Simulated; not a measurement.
`F/C=C1/BN1` + H₂S → `S/C=C1/BN1` + H–F at 700 K and 1 bar (substitution at a C–F bond).

Gas-phase electronic energies from the program, PBE0-D4/def2-TZVP geometries. CCSD(T)/CBS adds triple-zeta CCSD(T) − MP2 to the extrapolated MP2 energy (def2 sets, frozen cores). This one scheme is used for every species. Double bonds are as drawn, so ΔE can hold a change between cis and trans. One conformer a species, not always the lowest.

```json
{"species": "`F/C=C1/BN1`", "CCSD(T)/CBS energy (Eh)": "-257.12473", "H − E (kJ/mol)": "194.7", "S (J/(mol·K))": "388.2"}
{"species": "H₂S", "CCSD(T)/CBS energy (Eh)": "-398.97279", "H − E (kJ/mol)": "64.8", "S (J/(mol·K))": "236.9"}
{"species": "`S/C=C1/BN1`", "CCSD(T)/CBS energy (Eh)": "-555.72339", "H − E (kJ/mol)": "221.9", "S (J/(mol·K))": "418.9"}
{"species": "H–F", "CCSD(T)/CBS energy (Eh)": "-100.39570", "H − E (kJ/mol)": "45.2", "S (J/(mol·K))": "198.5"}
```

H − E and S are ideal-gas, rigid-rotor, harmonic terms from PBE0-D4/def2-TZVP, for one conformer and one mirror image of each species. 1 Eh = 2625.50 kJ/mol, R = 8.31446 J/(mol·K).

Problem. By hand: ΔE, ΔH, ΔS and ΔG.

Solution. ΔE = (-555.72339) + (-100.39570) − (-257.12473) − (-398.97279) = -0.02157 Eh = -56.6 kJ/mol. Δ(H − E) = 221.9 + 45.2 − 194.7 − 64.8 = 7.6, so ΔH = -49.0 kJ/mol. ΔS = 418.9 + 198.5 − 388.2 − 236.9 = -7.7 J/(mol·K). ΔG = -49.0 − 700 × (-7.7)/1000 = -43.6 kJ/mol.

Problem. By hand: the equilibrium constant, and the temperature at which ΔG would vanish if ΔH and ΔS stayed fixed.

Solution. log₁₀ K = −ΔG/(RT ln 10) = 3.3. ΔG = 0 at ΔH/ΔS = 6364 K, far beyond where these terms or the molecules hold.

The number of gas molecules stays the same, so ΔS is small and ΔH decides. A doubt of 5 kJ/mol in ΔE shifts log₁₀ K by 0.4 here. Other conformers and mirror images would add mixing entropy, several J/(mol·K) or more a flexible species. These are equilibria of isolated gas molecules and say nothing of rates. Largest T1 diagnostic: 0.014 (customary marks: 0.02 for closed shells, 0.045 for open ones).

Wall times of runs on species here (2 to 9 atoms): PBE0-D4/def2-TZVP relaxation (4 runs), 0.6 to 49 s each; PBE0-D4/def2-TZVP vibrational analysis (4 runs), 1.2 s to 3.1 min each. They ran on 2 threads of Arm Neoverse V1 or Intel Xeon Platinum 8488C (where recorded). Some hosts were shared, so the times are rough. The program was a development build.
